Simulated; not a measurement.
Values are calculated unless marked as measured or tabulated.
Q: Mt, configuration [Rn] 5f14 6d6 7s2 7d1 (a chosen configuration; the ground configuration is not known). Code: a radial shooting solver on a logarithmic mesh with Libxc functionals. Model: Dirac Kohn-Sham, OLYP, spin-unpolarised, spherical densities, point nucleus; open shells are shared between the two j in proportion to 2j + 1. Some entries of the table are withheld. Estimate them.

orbital  occ.  eigenvalue (eV)  <1/r> (bohr^-1)  <r^2> (bohr^2)
1s1/2       2        -178926.0            178.2       0.0001531
2s1/2       2        -35892.82            47.14        0.002190
2p1/2       2        -34734.03            46.77             (1)
2p3/2       4        -25399.71            27.82             (2)
3s1/2       2        -9538.465            16.54         0.01444
3p1/2       2        -9025.311            16.35         0.01274
3p3/2       4        -6780.718            11.30         0.01873
3d3/2       4        -6051.379            11.20         0.01374
3d5/2       6        -5656.396            10.42         0.01527
4s1/2       2        -2681.512            7.024         0.06517
4p1/2       2        -2442.250            6.878         0.06375
4p3/2       4        -1809.502            5.158         0.08821
4d3/2       4        -1457.786            4.992         0.08414
4d5/2       6        -1353.130            4.712         0.09118
4f5/2       6        -890.2911            4.495         0.07893
4f7/2       8        -859.8341            4.391         0.08204
5s1/2       2        -677.3340            3.224          0.2552
5p1/2       2              (3)            3.098          0.2676
5p3/2       4              (4)            2.431          0.3685
5d3/2       4        -252.6724              (5)          0.4226
5d5/2       6        -227.3486              (6)          0.4597
6s1/2       2        -119.8396            1.400           1.108
6p1/2       2         -84.8988            1.277           1.299
5f5/2       6         -59.7385            1.704          0.6872
5f7/2       8         -54.7970            1.658          0.7231
6p3/2       4         -50.8915           0.9905           1.956
6d3/2     2.4         -13.6940           0.7208             (7)
7s1/2       2         -13.3419           0.5104           7.106
6d5/2     3.6         -11.2252           0.6676             (8)
7d3/2     0.4          -0.6224           0.1154           123.8
7d5/2     0.6          -0.5948           0.1114           131.7

A: 
(1) 2p1/2 <r^2> (bohr^2): 0.001439
(2) 2p3/2 <r^2> (bohr^2): 0.002591
(3) 5p1/2 eigenvalue (eV): -574.1669
(4) 5p3/2 eigenvalue (eV): -397.0557
(5) 5d3/2 <1/r> (bohr^-1): 2.223
(6) 5d5/2 <1/r> (bohr^-1): 2.107
(7) 6d3/2 <r^2> (bohr^2): 3.717
(8) 6d5/2 <r^2> (bohr^2): 4.316

Timing: the run behind this took 0.48 s of wall time on one thread (processor not recorded).
